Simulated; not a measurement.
U47+, 45 electrons, occupied as [Kr] 4d9.

All-electron calculation, non-relativistic Kohn-Sham, TPSS, spin-polarised, spherical densities, point nucleus; open shells are filled with parallel spins first (spin-orbit coupling, left out, can overturn this in heavy ions); meta-GGA in the generalised Kohn-Sham scheme; relativity is left out, which matters for an element this heavy. Program: a radial shooting solver on a logarithmic mesh with Libxc functionals.

Energy parts (hartree):
| part | energy |
|---|---|
| total | -24204.7628 |
| kinetic | 24202.0745 |
| electron-nucleus | -53499.8410 |
| Hartree | 5437.0015 |
| exchange-correlation | -343.9978 |

Orbitals (lengths in bohr, moments of r in powers of bohr; <r^-3> diverges for s and p1/2):
orbital  occ.  eigenvalue (hartree)  <r^-3>       <r^4>  <1/r>
1s down     1             -3773.827       -   3.275e-07  91.46
1s up       1             -3773.827       -   3.275e-07  91.46
2s up       1             -720.8797       -  0.00005125  21.68
2s down     1             -720.8229       -  0.00005125  21.68
2p up       3             -699.8305   28110  0.00003180  21.72
2p down     3             -699.7883   28120  0.00003180  21.72
3s up       1             -239.8804       -    0.001564  8.645
3s down     1             -239.8608       -    0.001563  8.646
3p up       3             -229.9152    6518    0.001352  8.599
3p down     3             -229.8926    6519    0.001351  8.600
3d up       5             -211.5312    1179   0.0008560  8.522
3d down     5             -211.4875    1179   0.0008557  8.521
4s up       1             -109.5240       -     0.02226  4.268
4s down     1             -109.4165       -     0.02228  4.266
4p up       3             -104.9109    2063     0.02184  4.213
4p down     3             -104.8008    2060     0.02187  4.211
4d up       5             -96.61556   359.5     0.01999  4.110
4d down     4             -96.50057   359.2     0.02003  4.109

The highest occupied level is 4d down at -2625.9 eV. The electron density at the nucleus is 5.623e+05 e/bohr^3. The spin density at the nucleus is -1.626 e/bohr^3 (1s -0.028, 2s -2.552, 3s -1.989, 4s 2.943). For comparison, the ionisation energy in NIST's Atomic Spectra Database is 2646 eV (theoretical). In exact Kohn-Sham theory the highest level is minus the ionisation energy; the functional's error, spin-orbit coupling or QED terms that a run lacks, the filling of open shells and the uncertainty of a tabulated value can all part the two. Spin moment in Bohr magnetons: 1. Summed over all electrons, <r^2> = 2.563 bohr^2, which gives a Langevin (diamagnetic) susceptibility term of -2.03 x 10^-6 cm^3/mol. Virial ratio -V/T = 2.00011.

Cost: the calculation behind this took 0.13 s of wall time on one thread (processor not recorded).
